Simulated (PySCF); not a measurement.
CH₆GeO₃. Atoms are numbered in the order given.

```xyz
11

C      0.0000     0.0000    -1.9484
Ge     0.0000     0.0000    -0.0177
O     -0.8514    -1.4221     0.6393
O     -0.8059     1.4484     0.6393
O      1.6573    -0.0263     0.6393
H     -0.9900    -0.3039    -2.3170
H      0.2318     1.0093    -2.3170
H      0.7581    -0.7054    -2.3170
H     -0.3013    -1.8823     1.2881
H     -1.4794     1.2021     1.2881
H      1.7807     0.6802     1.2881
```
Charge 0, spin multiplicity 1.

The structure is a stationary point at B3LYP-D3(BJ)/def2-SVP. Other conformers were not sampled.

Computed with PySCF with PBE/def2-TZVP.

ESP charges are fitted to the potential on shells at 1.4 to 2.0 van der Waals radii. Atomic charges (e):

```tsv
atom	ESP fit	Löwdin	meta-Löwdin	IAO
C1	-0.64	-0.47	-0.58	-0.72
Ge2	1.10	0.23	1.30	1.39
O3	-0.72	-0.22	-0.73	-0.76
O4	-0.72	-0.22	-0.73	-0.76
O5	-0.72	-0.22	-0.73	-0.76
H6	0.18	0.14	0.15	0.18
H7	0.18	0.14	0.15	0.18
H8	0.18	0.14	0.15	0.18
H9	0.38	0.17	0.34	0.36
H10	0.39	0.17	0.34	0.36
H11	0.38	0.17	0.34	0.36
```
